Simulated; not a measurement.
Results of a calculation; reference values are marked as such.
Neutral francium, 87 electrons, occupied as [Rn] 7s1.

Code: a radial shooting solver on a logarithmic mesh with Libxc functionals. Model: scalar-relativistic Kohn-Sham, PBEsol, spin-polarised, spherical densities, point nucleus; open shells are filled with parallel spins first (spin-orbit coupling, left out, can overturn this in heavy ions).

Energy parts (hartree):
| part | energy |
|---|---|
| total | -24252.4260 |
| kinetic | 27943.9146 |
| electron-nucleus | -60949.5065 |
| Hartree | 9174.8928 |
| exchange-correlation | -421.7268 |

Orbitals (lengths in bohr, moments of r in powers of bohr; r(90%) holds 90 % of the orbital's charge):
orbital,occ.,eigenvalue (hartree),r(90%)
1s up,1,-3725.891,0.0272
1s down,1,-3725.891,0.0272
2s up,1,-681.6109,0.0969
2s down,1,-681.6108,0.0969
2p up,3,-575.9690,0.0935
2p down,3,-575.9690,0.0935
3s up,1,-168.1248,0.236
3s down,1,-168.1247,0.236
3p up,3,-138.3678,0.245
3p down,3,-138.3678,0.245
3d up,5,-110.3769,0.230
3d down,5,-110.3769,0.230
4s up,1,-40.66022,0.501
4s down,1,-40.66013,0.501
4p up,3,-30.92474,0.542
4p down,3,-30.92464,0.542
4d up,5,-20.40023,0.581
4d down,5,-20.40011,0.581
4f up,7,-8.97277,0.622
4f down,7,-8.97265,0.622
5s up,1,-8.14841,1.06
5s down,1,-8.14820,1.06
5p up,3,-5.27149,1.21
5p down,3,-5.27120,1.21
5d up,5,-2.11526,1.52
5d down,5,-2.11475,1.52
6s up,1,-1.04675,2.53
6s down,1,-1.04576,2.52
6p up,3,-0.44945,3.34
6p down,3,-0.44587,3.30
7s up,1,-0.08768,7.95

The highest occupied level is 7s up at -2.386 eV. The density falls to 0.001 e/bohr^3 at r = 4.93 bohr. Summed over all electrons, <r^2> = 99.16 bohr^2, which gives a Langevin (diamagnetic) susceptibility term of -78.5 x 10^-6 cm^3/mol. Spin moment in Bohr magnetons: 1.

Run on one thread of a shared host, so times are rough (Arm Neoverse N1): 0.44 s of CPU time, 0.44 s wall, 14 iterations on 2728 mesh points.
